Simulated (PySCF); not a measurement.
An unknown is described by computed data only.

Formula: C6H7O3P.

* Rotational structure: rotational constants A, B, C: 2.394, 0.790, 0.598 GHz [PBE0-D3(BJ)/def2-SVP]
* UV, strongest line: among the 10 lowest singlet transitions: S5 at 5.92 eV (210 nm, f = 0.314) [TDDFT B3LYP/def2-SVPD]
* 1H NMR: chemical shifts (computed TMS as zero) by class: 8.56 (1 H), 3.84 (3 H), 2.75 (3 H) ppm [GIAO PBE0/pcSseg-1]
* Valence photoelectron: vertical ionisation energy: 8.94 eV [ΔSCF B3LYP/def2-SVPD]
* Dipole: 1.34 D [B3LYP/def2-SVPD]
* Triplet: lowest triplet excitation (Tamm–Dancoff): 3.20 eV [TDA B3LYP/def2-SVPD]
* Polarisability: 108.4 au [B3LYP/def2-SVPD]
* NMR, other nuclei: isotropic shieldings of nuclei other than C and H, by class: -85 (1 O), -32 (1 O), 152 (1 O), 165 (1 P) ppm [GIAO PBE0/pcSseg-1]
* UV, first state: lowest singlet excitation: 4.82 eV (257 nm, f = 0.131) [TDDFT B3LYP/def2-SVPD]
* 13C NMR: chemical shifts (computed TMS as zero) by class: 188.5 (1 C), 163.1 (1 C), 161.6 (1 C), 150.1 (1 C), 51.9 (1 C), 17.2 (1 C) ppm [GIAO PBE0/pcSseg-1]

The electronic properties come from PySCF, for the isolated species, density fitting. Levels stand in brackets. NMR shifts are as computed; neighbouring signals can stand in another order in a measured spectrum. Isolated species at its PBE0-D3(BJ)/def2-SVP geometry (one conformer only). NMR classes are plain means over equivalent atoms (diastereotopic ones count apart unless rotation or inversion swaps them), as if these changed places fast.

**Question.** Give a SMILES that accounts for the data.

**Answer.** Numbering: `[CH3:1][O:2][C:3](=[O:4])[c:5]1[o:6][cH:7][p:8][c:9]1[CH3:10]`. 6 carbons fall into 6 classes; from least to most shielded: aromatic CH next to a ring oxygen [C7] (188.5 ppm), ester carbonyl carbon [C3] (163.1 ppm), substituted aromatic carbon [C9] (161.6 ppm), substituted aromatic carbon [C5] (150.1 ppm), methoxy carbon [C1] (51.9 ppm), benzylic-type carbon [C10] (17.2 ppm). Hydrogen classes from least to most shielded: 1 H on an aromatic CH next to a ring oxygen, C7 (8.56 ppm), 3 H on a methoxy carbon, C1 (3.84 ppm), 3 H on a benzylic-type carbon, C10 (2.75 ppm). The other shieldings belong to: -85 ppm, ester carbonyl oxygen [O4]; -32 ppm, furan-type oxygen [O6]; 152 ppm, ester single-bonded oxygen [O2]; 165 ppm, phosphorus bonded to 2 C [P8]. The first electron is taken from the HOMO, whose largest Löwdin shares are 0.31 on the aromatic CH next to a ring oxygen, 0.24 on the phosphorus bonded to 2 C, 0.17 on a substituted aromatic carbon and 0.08 on the furan-type oxygen. The optimised geometry has point group Cs and is an asymmetric top. Structure: `c1pc(C)c(C(OC)=O)o1`. Computed isomers that give other values at the same levels: `COC(=O)c1pcoc1C` (13C chemical shifts (computed TMS as zero) by class: 185.2 (1 C), 174.1 (1 C), 170.3 (1 C), 130.6 (1 C), 51.9 (1 C), 18.5 (1 C) ppm); `COC(=O)c1occ(C)p1` (rotational constant A: 3.104 GHz; this holds for the one conformer computed). The assignments are read from this structure; whether some other isomer fits the data as well wasn't checked.

Conformer computed: `[CH3:1][O:2][C:3](=[O:4])[c:5]1[o:6][cH:7][p:8][c:9]1[CH3:10]`: C1–O2–C3–O4 0°, O2–C3–C5–O6 0°.

Wall times with 17 atoms in the input: PBE0/pcSseg-1 NMR shielding (2 runs), 36 to 38 s each; PBE0-D3(BJ)/def2-SVP geometry optimisation (2 runs), 3.1 to 3.2 min each; TDDFT B3LYP/def2-SVPD, 8.2 min. They ran on one thread of Arm Neoverse V2. The times give a sense of scale, and aren't a controlled comparison. The hosts were shared, so the times are rough.
